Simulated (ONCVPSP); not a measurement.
## Pseudopotential generation for Kr (Z = 36): ONCV, PBEsol, scalar-relativistic.

ONCVPSP 4.0.1 input, shortened (lines: element, Z, core and valence counts, functional; n l f; lmax; l rc ep ncon nbas qcut; lloc lpopt rc5 dvloc0; l nproj debl; icmod fcfact rcfact), PBEsol, scalar-relativistic:

```
  Kr 36.00    5    3  -116133      upf
    1    0    2.00
    2    0    2.00
    2    1    6.00
    3    0    2.00
    3    1    6.00
    3    2   10.00
    4    0    2.00
    4    1    4.00
    2
    0    1.10    0.00    5   10    6.10
    1    1.20    0.00    4    7    5.90
    2    1.10    0.00    4    9   15.80
    1    5    1.20    0.00
    0    2    1.00
    1    0    3.00
    2    2    1.00
    4    0.45    0.00
```

(1) Is a potential produced?

Answers

(1) No. ONCVPSP 4.0.1 stopped with "test_data: rc < rc(lloc) for l = 0. Not allowed.": the input breaks a rule of the program: no channel may have a smaller radius than the local channel.

Timing: the ONCVPSP run behind this lasted 0.01 s of wall time on one thread (processor not recorded).
